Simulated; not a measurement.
System: C3H8S, charge 0, singlet. C3H8S (propane-2-thiol, SMILES CC(S)C).
B3LYP-D3(BJ)/def2-TZVP minimum from the program:
```
C
H 1 1.0932
C 1 1.5240 2 109.03
H 3 1.0892 1 111.32 2 -57.57
H 3 1.0925 4 108.08 1 121.64
H 3 1.0935 4 108.61 5 116.70
C 1 1.5240 2 109.03 3 123.02
H 7 1.0892 1 111.32 2 57.57
H 7 1.0925 8 108.08 1 -121.64
H 7 1.0935 8 108.61 9 -116.70
S 1 1.8398 2 102.10 3 -118.49
H 11 1.3447 1 96.42 2 180.00
```
Charge 0, spin multiplicity 1.

Total energies in hartree. Radicals and triplets start from unrestricted determinants; spin-orbit coupling is neglected. Correlated methods leave the cores frozen. No relativity. For partners of very few electrons the exact lower level stands in for a higher one.

```tsv
species	HF/cc-pV(T+d)Z	CCSD(T)/cc-pV(T+d)Z	HF/cc-pV(Q+d)Z	CCSD(T)/cc-pV(Q+d)Z	CCSD(T)/cc-pV(D+d)Z	CCSDT(Q)/cc-pV(D+d)Z
1: C3H8S (propane-2-thiol, SMILES CC(C)S)	-515.85554	-516.65531	-515.86678	-516.70953	-516.46283	-516.46502
2: C (triplet)	-37.69157	-37.78076	-37.69331	-37.78654	-37.76038	-37.76071
3: S (triplet)	-397.50938	-397.65444	-397.51264	-397.66785	-397.60412	-397.60456
4: H (doublet)	-0.49981	-0.49981	-0.49995	-0.49995	-0.49928	-0.49928
```

Work out the enthalpy of formation at 298 K (by atomisation, with harmonic B3LYP-D3(BJ) thermal terms and the atoms' measured values of the G2/97 table; no spin-orbit terms) in kJ/mol: take Hartree-Fock from cc-pV(Q+d)Z, extrapolate the CCSD(T) correlation energy as X^-3 (X = 3, 4), and add CCSDT(Q) - CCSD(T) in cc-pV(D+d)Z. The further terms named in the bracket sum to +1.66929 hartree. 1 hartree = 2625.5 kJ/mol.


Species 1: correlation (64·(-0.84275) - 27·(-0.79977))/37 = -0.87411; step -0.00219; E1 = -515.86678 + (-0.87411) + (-0.00219) = -516.74308
Species 2: correlation (64·(-0.09323) - 27·(-0.08919))/37 = -0.09618; step -0.00033; E2 = -37.69331 + (-0.09618) + (-0.00033) = -37.78982
Species 3: correlation (64·(-0.15521) - 27·(-0.14506))/37 = -0.16262; step -0.00044; E3 = -397.51264 + (-0.16262) + (-0.00044) = -397.67570
Species 4: correlation (64·(0.00000) - 27·(0.00000))/37 = 0.00000; step +0.00000; E4 = -0.49995 + (0.00000) + (+0.00000) = -0.49995
+1·E1 -3·E2 -1·E3 -8·E4 +1.66929 = -0.02903 hartree = -76.2 kJ/mol. Measured: -18.2 kcal/mol, -76.2 kJ/mol (CRC Handbook, as tabulated in the package chemicals); atomic spin-orbit terms, which the calculations lack, would raise the computed values. The composite differs from it by -0.0 kJ/mol; core, relativistic and spin-orbit terms are not in it.
